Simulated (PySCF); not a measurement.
## What settings do to a single point of [ReO2F2]−

The sound run of [ReO2F2]− (singlet) uses PySCF 2.14.0, RKS PBE, Re def2-SVP with ECP60, O def2-SVP, F def2-SVP; non-relativistic Hamiltonian with scalar-relativistic core potentials where named; density fitting; no spin-orbit coupling, grid (50, 194), threshold 1e-8 Eh and 55 cycles, at the relaxed geometry:

```xyz
5

Re    0.0665    0.0665    0.0000
O     1.7254   -0.1036    0.4518
O    -0.1036    1.7254   -0.4518
F    -1.8075   -0.1712    0.4402
F    -0.1712   -1.8075   -0.4402
```

There Re1 has a Mulliken charge of 0.52 e and the dipole about the centre of mass is 0.08 D. Each run below changes one thing and starts from free metal ions and neutral atoms unless it says otherwise; with 55 cycles, smearing, a level shift and second-order steps follow where DIIS fails, and their cycles count. Energy shifts count from the sound run.

```
                                change    outcome  cycles  energy shift (eV)  largest force component (eV/Å)  charge on Re1 (e)  dipole about the centre of mass (D)
                       threshold 1e-05  converged      10             0.0000                            0.00               0.52                                 0.08
                        grid (40, 110)  converged      11            -0.0038                            0.04               0.52                                 0.08
F5 put 0.5 Å from Re1, limit 57 cycles  converged      14            1053.82                         5867.75              -0.99                                 6.11
```

Q: How does the run with this change end: start from the bare core Hamiltonian, limit 85 cycles?

A: outcome converged, cycles 15, energy shift (eV) 0.0000, largest force component (eV/Å) 0.00, charge on Re1 (e) 0.52, dipole about the centre of mass (D) 0.08.

Unsound on purpose, so not properties of the compound: F5 put 0.5 Å from Re1, limit 57 cycles.

Forces carry noise of the integration grid, about 0.01 to 0.03 eV/Å.

Timing: 6 timed runs behind this (inputs of 5 atoms) took 2.1 to 16 s of wall time each (median 2.8 s), on 2 threads of Intel Xeon 6975P-C (Granite Rapids). The hosts were shared, so the times are rough.
